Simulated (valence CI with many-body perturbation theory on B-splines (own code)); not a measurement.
Valence orbitals of Hs LXXVIII

Computed by relativistic CI+MBPT: three valence electrons over a frozen Dirac-Fock core [Ar] 3d10, a basis of 11 s, 11 p, 10 d, 8 f, 5 g, 2 h functions for each j, with the one-electron correlation potential Σ1 (screened to all orders), the two-electron term Σ2, the three-electron term Σ3, Breit, model QED; selected single and double excitations, second order for the rest, scaled by the run's own slope (own B-spline code, finite nucleus).

No measured spectrum was set against this ion. As an estimate, large intervals hold to a few tenths of a per cent, small ones and those within an open d or f shell to about a per cent.

These are the spectroscopic orbitals of the CI (the correlating ones are not listed), shaped by the core and the other valence electrons. h is the expectation value of the core's Dirac-Fock operator, without the valence repulsion; Σ1 is computed up to l = 3 at one energy for each symmetry, that of its lowest orbital but kept below the first core excitation, so for empty shells it is not the orbital's own correlation shift; Breit and QED include the response of the core, and the two lowest orbitals of each symmetry also the frequency dependence of Breit exchange, which makes a step in that column.

| Orbital | h (hartree) | Σ1 (cm⁻¹) | Breit (cm⁻¹) | QED (cm⁻¹) | ⟨r⟩ (bohr) |
| --- | --- | --- | --- | --- | --- |
| 4s1/2 | -270.49 | -19381 | 78728 | 57300 | 0.2231 |
| 5s1/2 | -162.47 | -7059 | 35160 | 26673 | 0.3724 |
| 6s1/2 | -108.3 | -3452 | 18377 | 14398 | 0.5607 |
| 7s1/2 | -77.308 | -1976 | 10950 | 8658 | 0.7871 |
| 8s1/2 | -57.932 | -1243 | 7053 | 5608 | 1.052 |
| 9s1/2 | -45.019 | -836 | 4809 | 3837 | 1.355 |
| 4p1/2 | -263.26 | -21749 | 122827 | 12669 | 0.2173 |
| 5p1/2 | -158.93 | -7969 | 55529 | 5899 | 0.3692 |
| 6p1/2 | -106.33 | -3947 | 28964 | 3222 | 0.5594 |
| 7p1/2 | -76.104 | -2273 | 17381 | 1948 | 0.7879 |
| 8p1/2 | -57.144 | -1437 | 11246 | 1267 | 1.055 |
| 9p1/2 | -44.476 | -968 | 7693 | 869 | 1.360 |
| 4p3/2 | -233.92 | -15113 | 53666 | 12997 | 0.2466 |
| 5p3/2 | -144.92 | -6241 | 25330 | 6279 | 0.4066 |
| 6p3/2 | -98.571 | -3255 | 16444 | 3513 | 0.6048 |
| 7p3/2 | -71.363 | -1929 | 10060 | 2160 | 0.8414 |
| 8p3/2 | -54.039 | -1242 | 6599 | 1422 | 1.116 |
| 9p3/2 | -42.333 | -849 | 4563 | 985 | 1.430 |
| 4d3/2 | -223.85 | -18943 | 50176 | -1127 | 0.2327 |
| 5d3/2 | -140.03 | -7529 | 24015 | -414 | 0.3961 |
| 6d3/2 | -95.838 | -3879 | 13363 | -196 | 0.5976 |
| 7d3/2 | -69.682 | -2287 | 8199 | -108 | 0.8375 |
| 8d3/2 | -52.933 | -1469 | 5391 | -66.1 | 1.116 |
| 4d5/2 | -218.37 | -16618 | 32607 | 1241 | 0.2399 |
| 5d5/2 | -137.32 | -6571 | 14927 | 722 | 0.4050 |
| 6d5/2 | -94.295 | -3386 | 8391 | 440 | 0.6082 |
| 7d5/2 | -68.723 | -1999 | 5096 | 284 | 0.8499 |
| 8d5/2 | -52.296 | -1286 | 3331 | 193 | 1.130 |
| 4f5/2 | -208.19 | -17526 | 24375 | -1748 | 0.2120 |
| 5f5/2 | -132.72 | -5838 | 10322 | -833 | 0.3810 |
| 6f5/2 | -91.785 | -2949 | 5381 | -465 | 0.5875 |
| 7f5/2 | -67.194 | -1745 | 3212 | -286 | 0.8324 |
| 4f7/2 | -206.41 | -15753 | 12211 | -510 | 0.2153 |
| 5f7/2 | -131.75 | -5299 | 5267 | -203 | 0.3849 |
| 6f7/2 | -91.212 | -2707 | 2854 | -104 | 0.5920 |
| 7f7/2 | -66.831 | -1614 | 1729 | -61.1 | 0.8375 |
| 5g7/2 | -129.19 |  | 1563 | -259 | 0.3441 |
| 6g7/2 | -89.792 |  | 1229 | -173 | 0.5527 |
| 7g7/2 | -65.958 |  | 838 | -116 | 0.7999 |
| 5g9/2 | -128.75 |  | 363 | 41.2 | 0.3461 |
| 6g9/2 | -89.528 |  | 288 | 4.8 | 0.5550 |
| 7g9/2 | -65.79 |  | 188 | -2.8 | 0.8025 |
| 6h9/2 | -89.236 |  |  |  | 0.4954 |
| 6h11/2 | -89.067 |  |  |  | 0.4970 |

Among the shells of the start configuration 4s2 4p1, Σ1 is largest in size for 4p1/2, where it is 0.038 % of h.

Lowest root of each symmetry, sizes in configuration state functions:

| J | Parity | Roots | Reference | Variational | Second order | Change by selected CI (cm⁻¹) | Change by second order (cm⁻¹) |
| --- | --- | --- | --- | --- | --- | --- | --- |
| 1/2 | even | 14 | 82 | 10575 | 9747 | -6283 | 0 |
| 3/2 | even | 19 | 136 | 16947 | 14179 | -4570 | -1 |
| 5/2 | even | 22 | 150 | 21474 | 10902 | -5226 | -1 |
| 7/2 | even | 16 | 122 | 20299 | 13025 | -6058 | -2 |
| 9/2 | even | 9 | 84 | 15424 | 14111 | -6479 | -3 |
| 11/2 | even | 2 | 40 | 7443 | 15812 | -4343 | -5 |
| 1/2 | odd | 18 | 76 | 11925 | 10628 | -6549 | 0 |
| 3/2 | odd | 27 | 129 | 21267 | 20303 | -5779 | 0 |
| 5/2 | odd | 27 | 139 | 23569 | 13258 | -5565 | -1 |
| 7/2 | odd | 22 | 116 | 22959 | 15184 | -5539 | -1 |
| 9/2 | odd | 14 | 72 | 18900 | 15339 | -3487 | -2 |
| 11/2 | odd | 6 | 38 | 12676 | 14670 | -6040 | -3 |
| 13/2 | odd | 2 | 13 | 5938 | 13573 | -5474 | -3 |

The calculation behind this took 84 s of wall time on one thread of AMD EPYC 7R43 (Zen 3). The host was shared, so the time is rough.
